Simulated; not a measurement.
Values are calculated unless marked as measured or tabulated.
All-electron atom: Ti XI in [Ne] 3s2 (the NIST ground configuration).

Code: a radial shooting solver on a logarithmic mesh with Libxc functionals. Model: Dirac Kohn-Sham, exchange-only PBE, spin-unpolarised, spherical densities, finite nucleus; Fermi nuclear charge, rms radius 3.5921 fm.

Energy parts (hartree):
| part | energy |
|---|---|
| total | -815.30444 |
| kinetic | 824.33235 |
| electron-nucleus | -1829.26920 |
| Hartree | 224.41447 |
| exchange | -34.78206 |

Orbitals (lengths in bohr, moments of r in powers of bohr; r(max) is where P^2 peaks):
| orbital | occ. | eigenvalue (hartree) | r(max) | small-component weight |
|---|---|---|---|---|
| 1s1/2 | 2 | -188.0349 | 0.04554 | 6.21e-03 |
| 2s1/2 | 2 | -28.29159 | 0.2676 | 1.10e-03 |
| 2p1/2 | 2 | -25.10966 | 0.2164 | 1.08e-03 |
| 2p3/2 | 4 | -24.89184 | 0.2185 | 1.07e-03 |
| 3s1/2 | 2 | -9.28581 | 0.7972 | 3.20e-04 |
| 3p1/2 | 0 | -8.36218 | 0.7927 | 3.01e-04 |
| 3p3/2 | 0 | -8.32217 | 0.7971 | 2.99e-04 |
| 4s1/2 | 0 | -4.52678 | 1.689 | 1.48e-04 |

The highest occupied level is 3s1/2 at -252.68 eV. The density falls to 0.001 e/bohr^3 at r = 1.87 bohr. Summed over all electrons, <r^2> = 2.562 bohr^2, which gives a Langevin (diamagnetic) susceptibility term of -2.03 x 10^-6 cm^3/mol.

Cost: the run behind this needed 0.05 s of wall time on one thread (processor not recorded).
